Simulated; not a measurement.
Consider the formal exchange of groups at a Zn–H bond: `C[S][ZnH]` + `F/C=C/Cl` → `C[S][Zn][F]` + `C=CCl`.

Gas-phase electronic energies from the program, PBE0-D4/def2-TZVP geometries. CCSD(T)/CBS is the MP2 limit (def2-TZVPP, def2-QZVPP) plus CCSD(T) − MP2 in def2-TZVPP, frozen cores. This one scheme is used for every species. Functionals use def2-TZVPP. B3LYP here is the variant with VWN-RPA as its local correlation; programs differ in this. Scalar relativity is left out up to krypton. Each species was taken in one conformer, which may not be the lowest.

```csv
level,ΔE (kJ/mol),difference from CCSD(T)/CBS
PBE-D4,-144.4,26.5
BLYP-D4,-151.2,19.7
r2SCAN-D4,-152.4,18.5
B2PLYP,-159.9,11.0
revPBE,-147.6,23.3
BLYP,-152.7,18.2
B3LYP,-153.2,17.7
BHLYP,-157.1,13.8
CAM-B3LYP,-152.3,18.6
RPA@PBE/def2-TZVPP,-149.6,21.3
CCSD(T)/def2-SVP,-149.0,21.9
HF/def2-TZVPP,-161.6,9.3
MP2/def2-TZVPP,-166.6,4.3
SCS-MP2/def2-TZVPP,-164.3,6.6
CCSD(T)/def2-TZVPP,-157.3,13.6
HF/def2-QZVPP,-168.8,2.1
CCSD(T)/CBS,-170.9,0
```

Largest T1 diagnostic among the species: 0.015.

At CCSD(T), def2-SVP lies +21.9 kJ/mol from the extrapolated value and def2-TZVPP +13.6 kJ/mol. Leaving LDA and LC-ωPBE aside and taking each functional with its dispersion term where it has one, the values spread over 15.5 kJ/mol, from B2PLYP to PBE-D4. LDA lies +14.3 kJ/mol from PBE without D4.

Wall-clock times of runs on species here (6 to 7 atoms): CCSD(T)/def2-SVP single point (2 runs), 0.35 to 1.5 s each; PBE0-D4/def2-TZVP vibrational analysis (4 runs), 15 to 71 s each. They ran on 2 to 4 threads of Arm Neoverse V2 or Intel Xeon Platinum 8488C (where recorded). Some hosts were shared, so the times are rough. The program was a development build.
